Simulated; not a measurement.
`C[O][Sn]([CH3])([F])[SH]` + `C[Si](C)(C)[Al]([F])[Cl]` → `C[O][Sn]([CH3])([F])[Si](C)(C)C` + `[F][Al]([SH])[Cl]`  (redistribution)

Computed with an electronic-structure code on PBE0-D4/def2-TZVP structures; ΔE is electronic, products minus reactants. CBS: MP2 limit from def2 TZ/QZ plus the TZ coupled-cluster correction, frozen cores. Functionals use def2-TZVPP. B3LYP here is the variant with VWN-RPA as its local correlation; programs differ in this. Elements past krypton have def2 core potentials. For Sn outer-core shells are correlated without core-valence functions, which leaves a few kJ/mol of doubt a bond. One conformer a species, not always the lowest.

```csv
level,ΔE (kJ/mol)
B3LYP-D4,-71.7
PBE,-61.0
HF/def2-QZVPP,-64.1
MP2/CBS(def2),-80.0
```

**Question.** What does CCSD(T)/CBS give? (Best estimate.)

**Answer.** The calculation gave: -73.5 kJ/mol. The listed levels differ from it by 1.8, 12.5, 9.4, -6.5 kJ/mol.

Largest T1 diagnostic among the species: 0.013.

The D4 term adds −6.6 kJ/mol with B3LYP and −4.1 kJ/mol with PBE0; it sums over pairs of atoms, weighted by their polarisabilities, and B3LYP, whose exchange is more repulsive, gets the larger term. In def2-TZVPP, CCSD(T) changes the Hartree–Fock value by −7.3 kJ/mol (the triples alone add +0.5 kJ/mol) and MP2 changes it by −13.8 kJ/mol.

CCSD(T)/CBS has its own doubt, a few kJ/mol and more with outer-core shells, so smaller differences from it don't rank the levels.

Wall times of runs on species here (5 to 24 atoms): PBE0-D4/def2-TZVPP single point (4 runs), 2.7 to 5 s each on 2 to 6 threads, plus one NVIDIA H100 GPU for 3 of the runs; PBE0-D4/def2-TZVP vibrational analysis (2 runs), 66 s to 2.3 min each on 2 threads, plus one NVIDIA H100 GPU for one of the runs. The processor was AMD EPYC 7R13 (where recorded). Some hosts and some GPUs were shared with other jobs. The program was a development build.
